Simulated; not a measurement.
Values are calculated unless marked as measured or tabulated.
All-electron atom: Bh IV in [Rn] 5f14 6d3.75 6f0.25 (fractional occupations, a model configuration). Level of theory: Dirac Kohn-Sham, PBEsol, spin-unpolarised, spherical densities, point nucleus; open shells are shared between the two j in proportion to 2j + 1 (a radial shooting solver on a logarithmic mesh with Libxc functionals).

Unscreened Slater integrals over Kohn-Sham orbitals (eV). Large and small components are both included.

| integral | value |
|---|---|
| F0(6f7/2,6f7/2) | 5.7804 |
| F2(6f7/2,6f7/2) | 3.0867 |
| F4(6f7/2,6f7/2) | 2.0316 |
| F6(6f7/2,6f7/2) | 1.4923 |
| F0(6f7/2,6f5/2) | 5.8143 |
| F2(6f7/2,6f5/2) | 3.0998 |
| F4(6f7/2,6f5/2) | 2.0384 |
| G2(6f7/2,6f5/2) | 3.0991 |
| G4(6f7/2,6f5/2) | 2.0381 |
| G6(6f7/2,6f5/2) | 1.4966 |
| F0(6f7/2,6d5/2) | 7.1822 |
| F2(6f7/2,6d5/2) | 2.4022 |
| F4(6f7/2,6d5/2) | 1.2753 |
| G1(6f7/2,6d5/2) | 1.8894 |
| G3(6f7/2,6d5/2) | 1.1654 |
| G5(6f7/2,6d5/2) | 0.82650 |
| F0(6f7/2,6d3/2) | 7.2183 |
| F2(6f7/2,6d3/2) | 2.2634 |
| G3(6f7/2,6d3/2) | 1.0127 |
| G5(6f7/2,6d3/2) | 0.72046 |
| F0(6f5/2,6f5/2) | 5.8492 |
| F2(6f5/2,6f5/2) | 3.1142 |
| F4(6f5/2,6f5/2) | 2.0464 |
| F0(6f5/2,6d5/2) | 7.2678 |
| F2(6f5/2,6d5/2) | 2.4763 |
| F4(6f5/2,6d5/2) | 1.3289 |
| G1(6f5/2,6d5/2) | 2.0140 |
| G3(6f5/2,6d5/2) | 1.2371 |
| G5(6f5/2,6d5/2) | 0.87566 |
| F0(6f5/2,6d3/2) | 7.3058 |
| F2(6f5/2,6d3/2) | 2.3369 |
| G1(6f5/2,6d3/2) | 1.7512 |
| G3(6f5/2,6d3/2) | 1.0815 |
| F0(6d5/2,6d5/2) | 12.732 |
| F2(6d5/2,6d5/2) | 6.8547 |
| F4(6d5/2,6d5/2) | 4.6027 |
| F0(6d5/2,6d3/2) | 13.060 |
| F2(6d5/2,6d3/2) | 7.0091 |
| G2(6d5/2,6d3/2) | 6.9812 |
| G4(6d5/2,6d3/2) | 4.6901 |
| F0(6d3/2,6d3/2) | 13.424 |
| F2(6d3/2,6d3/2) | 7.2190 |

The calculation behind this needed 0.3 s of wall time on one thread (processor not recorded).
